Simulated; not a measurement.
Reactions of ClH₃OSn (`[OH][SnH2][Cl]`).

Calculated with an electronic-structure code (gas phase, PBE0-D4/def2-TZVP geometries, no zero-point term in ΔE). CBS: MP2 limit from def2 TZ/QZ plus the TZ coupled-cluster correction, frozen cores. This one scheme is used for every species. DFT in def2-TZVPP. Elements past krypton have def2 core potentials. For Br, Se, Sn outer-core shells are correlated without core-valence functions, which leaves a few kJ/mol of doubt a bond. Scalar relativity is left out up to krypton. One conformer a species, not always the lowest.

```csv
reaction,r2SCAN-D4 (kJ/mol),ωB97X-V (kJ/mol)
`[OH][SnH2][Cl]` + HCl → `[Cl][SnH2][Cl]` + H₂O,-66,-65
`[OH][SnH2][Cl]` + `C[SiH3]` → `[SiH3][CH2][SnH2][Cl]` + H₂O,37,35
`[OH][SnH2][Cl]` + HBr → `[Cl][SnH2][Br]` + H₂O,-79,-77
`[OH][SnH2][Cl]` + `[SiH3]Cl` → `[OH][SnH2][SiH2]Cl` + HCl,81,84
`[OH][SnH2][Cl]` + `C[SeH]` → `C[Se][SnH2][Cl]` + H₂O,-56,-51
`[OH][SnH2][Cl]` + NH₃ → `[NH2][SnH2][OH]` + HCl,108,104
`[OH][SnH2][Cl]` + `NC=O` → `O=C[NH][SnH2][OH]` + HCl,69,67
```

Q: Give the CCSD(T)/CBS values in the same order. (Estimate.)

A: Computed: -68, 23, -83, 81, -64, 102, 59 kJ/mol.

Largest T1 diagnostic: 0.016, for `O=C[NH][SnH2][OH]`.

Wall-clock times of runs on species here (2 to 11 atoms): PBE0-D4/def2-TZVPP single point (16 runs), 0.2 to 6 s each; PBE0-D4/def2-TZVP vibrational analysis (13 runs), 0.8 s to 2.9 min each. They ran on 2 to 4 threads of various AMD EPYC and Arm Neoverse processors (where recorded). Some hosts were shared with other jobs. The program was a development build.
